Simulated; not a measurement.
`CC(C)S` + `[NH2][Sn]([Cl])([Cl])[Cl]` → `CC(C)[NH][Sn]([Cl])([Cl])[Cl]` + H₂S  (substitution at a C–S bond)

Isolated molecules relaxed with PBE0-D4/def2-TZVP; ΔE leaves out vibrations. CBS: MP2 limit from def2 TZ/QZ plus the TZ coupled-cluster correction, frozen cores. This one scheme is used for every species. Functionals use def2-TZVPP. HSE06 is defined as in plane-wave codes. def2 core potentials past Kr. For Sn outer-core shells are correlated without core-valence functions, which leaves a few kJ/mol of doubt a bond. One conformer a species, not always the lowest.

| level | ΔE (eV) |
| --- | --- |
| revPBE-D4 | 0.14 |
| r2SCAN-D4 | 0.13 |
| B97M-V | 0.13 |
| ωB97M-V | 0.12 |
| B2PLYP | 0.17 |
| HSE06 | 0.21 |
| CAM-B3LYP | 0.17 |
| CCSD/def2-SVP | -0.05 |

(1) What does CCSD(T)/CBS give? (Estimate.)

(2) What do rigid-rotor, harmonic-oscillator terms from PBE0-D4/def2-TZVP frequencies (298.15 K, 1 bar) make of the CCSD(T)/CBS value? (Best estimate.)

Largest T1 diagnostic among the species: 0.011.

## Answers

(1) The calculation gave: +0.09 eV. The listed levels differ from it by 0.05, 0.04, 0.04, 0.03, 0.08, 0.12, 0.08, -0.14 eV.

(2) The program gave: ΔZPE = -0.07 eV, ΔH = +0.04 eV, ΔS = -27 J/(mol·K), ΔG = +0.13 eV. Modes under 50 cm⁻¹ make the entropy rough.

In def2-TZVPP, CCSD(T) changes the Hartree–Fock value by −0.14 eV (the triples alone add −0.01 eV) and MP2 changes it by −0.11 eV. Leaving LDA and LC-ωPBE aside and taking each functional with its dispersion term where it has one, the values, not all of them listed here, spread over 0.07 eV, from CAM-B3LYP-D4 to B2PLYP. LDA lies −0.14 eV from PBE without D4.

CCSD(T)/CBS has its own doubt, a few kJ/mol and more with outer-core shells, so smaller differences from it don't rank the levels.

Wall times of runs on species here (3 to 16 atoms): CCSD(T)/def2-SVP single point (4 runs), 0.15 to 23 s each on 2 to 4 threads, plus one NVIDIA H100 GPU for one of the runs; PBE0-D4/def2-TZVP vibrational analysis (4 runs), 2.9 s to 8.9 min each on 2 to 4 threads, plus one NVIDIA H100 GPU for one of the runs. The processor was AMD EPYC 7R13 (where recorded). Some hosts and some GPUs were shared with other jobs. The program was a development build.
